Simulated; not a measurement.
Results of a calculation; reference values are marked as such.
All-electron atom: Ge9+ in [He] 2s2 2p5 3s2 3p6 3d6 (not the ground configuration). Level of theory: scalar-relativistic Kohn-Sham, BLYP, spin-polarised, spherical densities, finite nucleus; open shells are filled with parallel spins first; Fermi nuclear charge, rms radius 4.0742 fm (a radial shooting solver on a logarithmic mesh with Libxc functionals).

Unscreened Slater integrals over Kohn-Sham orbitals (hartree). They are taken over the spin-up orbitals.

F0(3d,3d): 1.6075
F2(3d,3d): 0.79275
F4(3d,3d): 0.50385
F0(3d,3p): 1.5630
F2(3d,3p): 0.75832
G1(3d,3p): 0.89142
G3(3d,3p): 0.56515
F0(3d,3s): 1.5649
G2(3d,3s): 0.67975
F0(3p,3p): 1.5411
F2(3p,3p): 0.77737
F0(3p,3s): 1.5421
G1(3p,3s): 1.0192
F0(3s,3s): 1.5452

Derived for the open shells (J is the average intra-shell exchange parameter used in DFT+U). 3d: Racah B = F2/49 - 5 F4/441 = 0.01047 hartree, C = 35 F4/441 = 0.03999 hartree, C/B = 3.82, F4/F2 = 0.636, J = (F2 + F4)/14 = 0.09261 hartree.

Time and hardware: the run behind this took 0.16 s (wall time) on one thread (processor not recorded).
